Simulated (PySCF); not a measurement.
AlClF2H2S, neutral, multiplicity 1. Atoms are numbered in the order given.

```xyz
7

Al     0.5902     0.0813     0.1375
F      1.7601    -0.6747    -0.7654
F      0.6810    -0.0747     1.7946
Cl    -0.2664     1.8477    -0.6157
S     -1.3422    -1.4736    -0.1088
H     -1.3861    -1.6739     1.2293
H     -2.2511    -0.4720    -0.0721
```
Charge 0, spin multiplicity 1.

The structure is a stationary point at PBE0-D3(BJ)/def2-SVP. The structure was generated by enumeration; whether it is a known compound was not checked.

Level of theory: PySCF with PBE/def2-TZVP.

Isolated molecule, no solvent.

### Question
Estimate the frontier levels, gap, dipole moment and polarisability. (An estimate is asked for; the answer gives what the named calculation found.)

### Answer

```
Item                                                                                                             Value
---------------------------------------------------------------------------------------------  -----------------------
highest occupied level                                                                                        -7.69 eV
lowest empty level                                                                                            -2.16 eV
orbital gap                                                                                                    5.53 eV
dipole moment                                                                                                   4.65 D
quadrupole, principal values (traceless, Buckingham form, about the centre of nuclear charge)  -6.51, -3.70, 10.21 D·Å
mean static polarisability                                                                        53.9 bohr³ (7.98 Å³)
polarisability, principal values                                                                46.6, 53.2, 61.8 bohr³
```
